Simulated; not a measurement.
Species: C4H6O, charge 0, singlet. C4H6O (2,5-dihydrofuran, SMILES C1=CCOC1).
B3LYP-D3(BJ)/def2-TZVP minimum from the program:
```xyz
11

C     -0.7370     0.9384    -0.3116
C      0.5515     1.1018    -0.0514
C      1.1733    -0.2168     0.2946
O      0.1058    -1.1637     0.2071
C     -1.1075    -0.5061    -0.1659
H     -1.4427     1.7080    -0.5896
H      1.1027     2.0309    -0.0757
H      1.5953    -0.2288     1.3076
H      1.9744    -0.4983    -0.4008
H     -1.8683    -0.6682     0.6084
H     -1.4892    -0.9377    -1.1001
```

Atomisation energy term by term, kcal/mol (programs: the program). Radicals and triplets start from unrestricted determinants; spin-orbit coupling is neglected. Correlated methods leave the cores frozen. Rows without X2C or -DK are non-relativistic. CBS(X,Y): correlation extrapolated as X^-3, Hartree-Fock from the larger set. A bracket is a step between two methods taken in the basis named. 'core' is core correlation in cc-pwCVTZ, 'X2C' scalar relativity in cc-pVTZ-DK, both at CCSD(T). Where a partner has so few electrons that a lower coupled-cluster level is exact, that level stands in.

| term | basis | kcal/mol |
|---|---|---|
| Hartree-Fock | cc-pVQZ | 813.15 |
| CCSD correlation | CBS(cc-pVTZ,cc-pVQZ) | 280.68 |
| (T) | CBS(cc-pVTZ,cc-pVQZ) | 20.29 |
| CCSDT(Q) - CCSD(T) | cc-pVDZ | 0.76 |
| core correlation | cc-pwCVTZ | 4.76 |
| scalar relativity | X2C, cc-pVTZ-DK | -0.96 |
| minus zero-point energy | B3LYP-D3(BJ)/def2-TZVP, harmonic | -57.86 |
| sum: D0 |  | 1060.8 |
